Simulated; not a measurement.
Species: Np+. Configuration: [Rn] 5f4 6d1 7s1.

Method: Dirac Kohn-Sham, BLYP, spin-unpolarised, spherical densities, finite nucleus; open shells are shared between the two j in proportion to 2j + 1; Fermi nuclear charge, rms radius 5.7436 fm; computed with a radial shooting solver on a logarithmic mesh with Libxc functionals.

Energy parts (eV):
total: -785349.54
kinetic: 966000.81
electron-nucleus: -2029889.61
Hartree: 291851.78
exchange-correlation: -13312.52

Orbitals (lengths in bohr, moments of r in powers of bohr; r(max) is where P^2 peaks):
| orbital | occ. | eigenvalue (eV) | r(max) | <r^2> |
|---|---|---|---|---|
| 1s1/2 | 2 | -118750.9 | 0.007972 | 0.0002542 |
| 2s1/2 | 2 | -22277.19 | 0.04778 | 0.003737 |
| 2p1/2 | 2 | -21514.10 | 0.03397 | 0.002565 |
| 2p3/2 | 4 | -17474.52 | 0.04303 | 0.003729 |
| 3s1/2 | 2 | -5648.683 | 0.1349 | 0.02417 |
| 3p1/2 | 2 | -5295.986 | 0.1247 | 0.02167 |
| 3p3/2 | 4 | -4362.653 | 0.1427 | 0.02778 |
| 3d3/2 | 4 | -3796.943 | 0.1096 | 0.02081 |
| 3d5/2 | 6 | -3608.631 | 0.1144 | 0.02243 |
| 4s1/2 | 2 | -1453.482 | 0.3000 | 0.1119 |
| 4p1/2 | 2 | -1292.975 | 0.2957 | 0.1113 |
| 4p3/2 | 4 | -1048.298 | 0.3305 | 0.1386 |
| 4d3/2 | 4 | -790.8360 | 0.3181 | 0.1377 |
| 4d5/2 | 6 | -745.9711 | 0.3281 | 0.1463 |
| 4f5/2 | 6 | -407.4165 | 0.2783 | 0.1392 |
| 4f7/2 | 8 | -395.6151 | 0.2827 | 0.1434 |
| 5s1/2 | 2 | -329.8312 | 0.6218 | 0.4778 |
| 5p1/2 | 2 | -266.7991 | 0.6388 | 0.5176 |
| 5p3/2 | 4 | -208.0325 | 0.7108 | 0.6450 |
| 5d3/2 | 4 | -115.2649 | 0.7663 | 0.8139 |
| 5d5/2 | 6 | -106.5186 | 0.7899 | 0.8687 |
| 5f5/2 | 1.71429 | -10.6236 | 1.011 | 2.377 |
| 5f7/2 | 2.28571 | -9.6551 | 1.031 | 2.551 |
| 6s1/2 | 2 | -55.5689 | 1.320 | 2.317 |
| 6p1/2 | 2 | -37.2097 | 1.438 | 2.910 |
| 6p3/2 | 4 | -27.5974 | 1.635 | 3.858 |
| 6d3/2 | 0.4 | -8.1725 | 2.257 | 9.506 |
| 6d5/2 | 0.6 | -7.5657 | 2.371 | 10.54 |
| 7s1/2 | 1 | -9.4222 | 3.278 | 15.43 |

The highest occupied level is 6d5/2 at -7.566 eV. The electron density at the nucleus is 6.757e+06 e/bohr^3. Summed over all electrons, <r^2> = 79.24 bohr^2, which gives a Langevin (diamagnetic) susceptibility term of -62.8 x 10^-6 cm^3/mol.

The run behind this took 0.29 s of wall time on one thread (processor not recorded).
